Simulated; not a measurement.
The numbers below are computed, except where a source is named.
Task: Rg, 111 electrons, occupied as [Rn] 5f14 6d10 7s1 (a chosen configuration; the ground configuration is not known). Level of theory: non-relativistic Kohn-Sham, LDA (Slater exchange, Perdew-Wang correlation), spin-polarised, spherical densities, point nucleus; open shells are filled with parallel spins first (spin-orbit coupling, left out, can overturn this in heavy ions); relativity is left out, which matters for an element this heavy (a radial shooting solver on a logarithmic mesh with Libxc functionals). Some entries of the table are withheld. Estimate them.

| orbital | occ. | eigenvalue (eV) | <r> (bohr) |
|---|---|---|---|
| 1s up | 1 | -148275.0 | 0.01361 |
| 1s down | 1 | -148275.0 | 0.01361 |
| 2s up | 1 | -26720.50 | 0.05657 |
| 2s down | 1 | -26720.50 | 0.05657 |
| 2p up | 3 | -26016.93 | 0.04759 |
| 2p down | 3 | -26016.92 | 0.04759 |
| 3s up | 1 | -7171.579 | 0.1389 |
| 3s down | 1 | -7171.576 | 0.1389 |
| 3p up | 3 | -6811.586 | 0.1311 |
| 3p down | 3 | -6811.583 | 0.1311 |
| 3d up | 5 | -6136.310 | 0.1127 |
| 3d down | 5 | -6136.309 | 0.1127 |
| 4s up | 1 | -2005.803 | 0.2871 |
| 4s down | 1 | -2005.799 | 0.2871 |
| 4p up | 3 | -1828.553 | 0.2839 |
| 4p down | 3 | -1828.550 | 0.2839 |
| 4d up | 5 | -1494.588 | 0.2750 |
| 4d down | 5 | -1494.584 | 0.2750 |
| 4f up | 7 | -1023.627 | 0.2534 |
| 4f down | 7 | -1023.624 | 0.2534 |
| 5s up | 1 | -479.9157 | 0.5621 |
| 5s down | 1 | -479.9092 | 0.5621 |
| 5p up | 3 | -402.6749 | 0.5756 |
| 5p down | 3 | -402.6680 | 0.5755 |
| 5d up | 5 | -262.2264 | 0.6082 |
| 5d down | 5 | -262.2184 | 0.6082 |
| 5f up | 7 | -83.1652 | 0.6986 |
| 5f down | 7 | -83.1557 | 0.6986 |
| 6s up | 1 | -71.8040 | 1.190 |
| 6s down | 1 | -71.7916 | 1.190 |
| 6p up | 3 | (1) | (2) |
| 6p down | 3 | (3) | (4) |
| 6d up | 5 | -8.8619 | 1.788 |
| 6d down | 5 | -8.7084 | 1.772 |
| 7s up | 1 | -4.2503 | 3.597 |
| 7s down | 0 | -3.7083 | 3.631 |
| 7p up | 0 | -1.1689 | 5.089 |
| 7p down | 0 | -0.7435 | 5.564 |

Result: 
(1) 6p up eigenvalue (eV): -46.7464
(2) 6p up <r> (bohr): 1.299
(3) 6p down eigenvalue (eV): -46.7211
(4) 6p down <r> (bohr): 1.298

Time and hardware: the run behind this needed 0.35 s on one thread (processor not recorded).
